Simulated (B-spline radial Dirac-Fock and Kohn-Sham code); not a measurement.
**Db²⁸⁺: scattering cross sections and density moments**

System: Db²⁸⁺, [Xe] 4f14 5d9 (predicted ground configuration).

Input of the calculation (task.json; shells as n, l, electrons):

```json
{"items": [{
  "Z": 105,
  "q": 28,
  "cfg": [[1, 0, 2], [2, 0, 2], [2, 1, 6], [3, 0, 2], [3, 1, 6], [3, 2, 10], [4, 0, 2], [4, 1, 6], [4, 2, 10], [4, 3, 14], [5, 0, 2], [5, 1, 6], [5, 2, 9]],
  "A": 268,
  "rrms": 5.9599,
  "do": ["scatter"],
  "s": [0.0, 0.03, 0.04, 0.05, 0.07, 0.09, 0.12, 0.15, 0.2, 0.26, 0.33, 0.43, 0.56, 0.72, 0.93, 1.21, 1.57, 2.03, 2.63, 3.41, 4.42, 5.74, 7.43],
  "pz": [0, 0.1, 0.2, 0.3, 0.4, 0.5, 0.6, 0.8, 1.0, 1.2, 1.4, 1.6, 1.8, 2.0, 2.5, 3.0, 4.0, 5.0, 7.0, 10.0, 15.0, 20.0, 30.0, 40.0, 60.0, 100.0],
  "hv_scatter": [1000, 2000, 5000, 17479.3, 20000, 30000, 50000, 500000]
}]}
```

Run with: `python xray_run.py task.json out`

The computed values come from a B-spline atomic structure program: Dirac-Fock orbitals of the configuration average with a finite nucleus.

| Property | Result |
| --- | --- |
| Sum of ⟨r⟩ | 21.34 bohr |
| Sum of ⟨r²⟩ | 9.622 bohr² |
| Sum of ⟨1/r⟩ | 987.51 per bohr |
| Langevin diamagnetic susceptibility | -7.62 × 10⁻⁶ cm³/mol |
| Lamb shielding (α²/3)Σ⟨1/r⟩ | 17530 ppm |

Coherent scattering is the Thomson cross section weighted by f₀², without anomalous dispersion; incoherent scattering is Klein-Nishina weighted by S. The Lamb formula is the non-relativistic shielding expression. Electron correlation is left out. A dash stands where the photon energy is too low for the impulse approximation behind that column.

| hν (keV) | coherent (b) | incoherent (b) | incoherent per electron (b) |
| --- | --- | --- | --- |
| 1 | 3921 | – | – |
| 2 | 3852 | – | – |
| 5 | 3433 | – | – |
| 17.4793 | 1549 | 12.70 | 0.165 |
| 20 | 1344 | 14.29 | 0.186 |
| 30 | 822.2 | 19.05 | 0.247 |
| 50 | 407.2 | 24.59 | 0.319 |
| 500 | 8.148 | 21.24 | 0.276 |

Incoherent scattering overtakes coherent scattering between 50 and 500 keV.
